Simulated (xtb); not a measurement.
Here is a job for xtb.
```
$ xtb mol.xyz --gfn 2 --chrg 1 --json

# file mol.xyz
10

C      0.21717987    -0.91449073    -0.59601318
C     -0.92228953    -1.40677613    -0.29209703
C     -1.35098049     0.04650264    -0.27540255
C     -0.59871483     1.03462980     0.25880565
Si     1.21657692     0.45676044     0.37111986
H     -1.56751775    -2.25784208    -0.31477728
H     -2.30619325     0.20480184    -0.76405178
H     -0.96352149     2.05258159     0.23580787
H      2.06567927     1.22453648    -0.52124723
H      1.66830616    -0.17791733     1.59683304
```

What does this run give for the HOMO-LUMO gap, partial charges in atom order, total energy?


```yaml
HOMO-LUMO gap: 2.92 eV
partial_charges_in_atom_order: C1 -0.03, C2 0.04, C3 0.03, C4 -0.10, Si5 0.55, H6 0.16, H7 0.14, H8 0.12, H9 0.04, H10 0.05
total_energy: -12.2324 Eh
```
